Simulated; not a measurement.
Ga4+, configuration [Ar] 3d9 (the NIST ground configuration).

Calculated with a radial shooting solver on a logarithmic mesh with Libxc functionals: Dirac Kohn-Sham, PBE, spin-unpolarised, spherical densities, finite nucleus; open shells fill j = l - 1/2 first; Fermi nuclear charge, rms radius 3.9973 fm.

Energy parts (hartree):
total: -1939.53341
kinetic: 1978.20082
electron-nucleus: -4622.29058
Hartree: 778.49405
exchange-correlation: -73.93770

Orbitals (lengths in bohr, moments of r in powers of bohr; r(max) is where P^2 peaks):
orbital  occ.  eigenvalue (hartree)      <r>   r(max)   <1/r>       <r^4>  small-component weight
1s1/2       2             -378.0237  0.04860  0.03178   31.30  0.00002599                1.25e-02
2s1/2       2             -48.56017   0.2176   0.1825   6.885    0.005430                2.41e-03
2p1/2       2             -43.23761   0.1883   0.1445   6.844    0.003842                2.40e-03
2p3/2       4             -42.22127   0.1918   0.1474   6.669    0.004085                2.36e-03
3s1/2       2              -7.57013   0.6469   0.5633   2.207      0.3737                5.52e-04
3p1/2       2              -5.84253   0.6635   0.5594   2.083      0.4604                5.05e-04
3p3/2       4              -5.70637   0.6736   0.5676   2.042      0.4886                4.93e-04
3d3/2       4              -2.79272   0.7416   0.5240   1.741       1.068                3.76e-04
3d5/2       5              -2.77403   0.7458   0.5267   1.731       1.091                3.73e-04
4s1/2       0              -1.87140    1.807    1.621  0.7334       19.99                9.81e-05
4p1/2       0              -1.48408    2.027    1.810  0.6474       32.35                8.05e-05
4p3/2       0              -1.46847    2.047    1.830  0.6402       33.60                7.95e-05

The highest occupied level is 3d5/2 at -75.485 eV. The density falls to 0.001 e/bohr^3 at r = 2.38 bohr. For comparison, the ionisation energy in NIST's Atomic Spectra Database is 86.0 eV (semi-empirical). In exact Kohn-Sham theory the highest level is minus the ionisation energy, but local and semilocal functionals leave it too shallow, through self-interaction and a potential that decays too fast; potentials with the right tail come closer.

Beside tabulated values, note that spin-unpolarised runs miss the spin-polarisation part of the exchange energy of open shells.

The calculation behind this took 0.1 s of wall time on one thread (processor not recorded).
